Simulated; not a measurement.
Stepwise reaction of `C[SiH](O)O[SiH3]` with water, as a gas-phase model of exchange steps in deposition or etching. ΔE in kJ/mol.

Calculated with an electronic-structure code (gas phase, PBE0-D4/def2-TZVP geometries, no zero-point term in ΔE). CCSD(T)/CBS is the MP2 limit (def2-TZVPP, def2-QZVPP) plus CCSD(T) − MP2 in def2-TZVPP, frozen cores. This one scheme is used for every species. DFT in def2-TZVPP. B3LYP here is the variant with VWN-RPA as its local correlation; programs differ in this. One conformer a species, not always the lowest.

| step | reaction | PBE-D4 | B3LYP-D4 | ωB97M-V | CCSD(T)/CBS |
| --- | --- | --- | --- | --- | --- |
| 1 | `C[SiH](O)O[SiH3]` + H₂O → `C[SiH](O)O[SiH2]O` + H₂ | -89.2 | -93.8 | -96.2 | -92.1 |
| 2 | `C[SiH](O)O[SiH2]O` + H₂O → `C[SiH](O)O[SiH](O)O` + H₂ | -99.3 | -106.0 | -107.0 | -104.2 |

By hand: ΔE of the 2 steps together at CCSD(T)/CBS.

(-92.1) + (-104.2) = -196.3 kJ/mol, or -98.2 kJ/mol a step.

In ΔE each step is lower than the one before. All are downhill at CCSD(T)/CBS. PBE-D4 differs from CCSD(T)/CBS by 2.9 to 4.9 kJ/mol a step. Isolated molecules leave out the surface, adducts and barriers. Largest T1 diagnostic: 0.011.

Wall times of runs on species here (2 to 15 atoms): B97M-V/def2-TZVPP single point (2 runs), 0.15 to 0.55 s each on 2 threads; PBE0-D4/def2-TZVP relaxation (5 runs), 0.15 s to 2.1 min each on 2 threads, plus one NVIDIA H100 GPU for 3 of the runs. The processor was AMD EPYC 7R13 (where recorded). Some hosts and some GPUs were shared with other jobs. The program was a development build.
